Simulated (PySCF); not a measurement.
Highest harmonic wavenumber (cm⁻¹) of eight silicon and germanium compounds: PBE-D3(BJ) beside PBE0-D3(BJ), computed with PySCF for isolated molecules in the bases named; differences from unrounded values. The eight are the first of their class met in an unordered collection, after screening for sound electronic states; none was chosen by its value. Each level has its own optimised geometry.

| molecule | basis | PBE0-D3(BJ) | PBE-D3(BJ) | difference |
|---|---|---|---|---|
| C₂H₅FN₂Si, SMILES N[Si@@H]1C=N[C@@H]1F | def2-SVP | 3743 | 3611 | -132 |
| CH6O2SSi, SMILES C[Si](O)(O)S | def2-SVP | 3939 | 3766 | -173 |
| FGeH5OSi, SMILES F[SiH2][O][GeH3] | def2-SVP | 2293 | 2217 | -76 |
| CH7NSi3, SMILES [SiH3][Si@H]1N=C[SiH2]1 | def2-SVP | 3044 | 2937 | -107 |
| F₂H₂OSeSi, SMILES F[Si](O)(F)[SeH] | def2-SVP | 3939 | 3769 | -170 |
| CH7FN2Si, SMILES C[Si](N)(N)F | def2-SVP | 3738 | 3606 | -132 |
| C2H7NOSi2, SMILES C[SiH2][SiH2]OC#N | def2-SVP | 3173 | 3086 | -86 |
| CH8FN3Si, SMILES N[Si](N)(N)CF | def2-SVP | 3721 | 3590 | -131 |

PBE-D3(BJ) lies below PBE0-D3(BJ) in 8 and above it in 0 of the eight; the mean signed difference is -126 and the largest -173 cm⁻¹.
